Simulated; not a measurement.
Coupled-cluster diagnostics for the cluster BiC₈⁺.

Geometry of the singlet (PBE-D4/def2-SVP):

```csv
atom,x (Å),y (Å),z (Å)
Bi1,-1.9013,-5.1570,-1.9569
C2,-0.8174,-2.2118,-0.8422
C3,1.7280,4.6612,1.7777
C4,0.0243,0.0754,0.0251
C5,0.4446,1.2112,0.4576
C6,-1.2416,-3.3616,-1.2770
C7,-0.3974,-1.0710,-0.4101
C8,0.8681,2.3554,0.8945
C9,1.2927,3.4982,1.3313
```

In the def2 sets Bi takes a core potential; there is no spin–orbit coupling. Correlated methods freeze 12 core orbitals; core or outer-core shells of Bi are correlated, in sets that lack core-valence functions. The structure comes from a short search, and lower isomers may exist.

(1) Estimate the CCSD(T) correlation energy, the shares of MP2 and (T), T1 and the reference's ⟨S²⟩ for: charge 1, singlet, own geometry in def2-SVP; and the rough time on 4 threads of Arm Neoverse V2 on a shared host.

## Answers

(1) 
| state | basis | correlation (eV) | MP2 share (%) | (T) share (%) | T1 | ⟨S²⟩ (pure) | wall time | remarks |
| --- | --- | --- | --- | --- | --- | --- | --- | --- |
| charge 1, singlet, own geometry | def2-SVP | -32.304 | 91.3 | 7.5 | 0.053 | 0.00 (0.00) | 75 s | large T1, restricted SCF unstable |
Customary marks for T1 are 0.02 (closed shells), 0.045 (open shells) and about 0.05 (3d metals). T1 exceeds 0.02 in 1 of 1 rows and 0.045 in 1; the higher it lies, the less the single-reference result can be trusted.
